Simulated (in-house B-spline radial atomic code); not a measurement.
**Ionising neutral plutonium with different functionals**

Computed with an all-electron radial atomic-structure program (B-spline basis): scalar-relativistic (spin-free X2C) Hamiltonian, Fermi nucleus of rms radius 5.8948 fm, spin-polarised at highest spin, spherical fractional occupations for the functionals, and exact exchange of hybrids averaged over the configuration. The ionisation energy is the difference of two self-consistent energies, [Rn] 5f6 7s2 → [Rn] 5f6 7s1, without Breit or QED terms; ε is the level of the shell that loses the electron (its least bound occupied spin orbital). There is no spin-orbit coupling in this Hamiltonian.

| method | rung | ΔSCF (eV) | -ε(7s) (eV) |
| --- | --- | --- | --- |
| PBE0 | global hybrid | 5.64 | 4.07 |
| B3LYP | global hybrid | ? | ? |
| TPSSh | global hybrid | 5.56 | 3.70 |
| BHandHLYP | global hybrid | 5.69 | 4.52 |
| r2SCAN0 | global hybrid | ? | ? |
| B97-1 | global hybrid | 6.00 | 3.98 |
| HSE06 | range-separated hybrid | 5.66 | 3.76 |
| wB97X | range-separated hybrid | 6.11 | 5.80 |
| CAM-B3LYP | range-separated hybrid | 5.84 | 4.96 |
| LC-wPBE | range-separated hybrid | 5.45 | 5.65 |

(1) What does B3LYP give?

(2) What does r2SCAN0 give?

(3) Among the functionals, which spreads more, the ΔSCF values or the orbital energies?

(4) How do they compare with the NIST value?

## Answers

(1) ΔSCF 5.92 eV, and -ε(7s) = 4.04 eV.

(2) ΔSCF 5.45 eV, and -ε(7s) = 4.09 eV.

(3) The orbital energies: ΔSCF values span about 0.67 eV and the orbital energies 2.10 eV.

(4) NIST lists 6.026 eV (measured, ground level to ground level). Errors run from -0.58 to +0.09 eV; B97-1 is closest (-0.03 eV), but part of that can be cancellation, since the calculations leave out spin-orbit coupling, Breit-QED terms, multiplet and fine-structure energies.

Timing: 10 timed runs behind this took 1.5 to 13 s of wall time each (median 1.9 s), on one thread (processor not recorded).
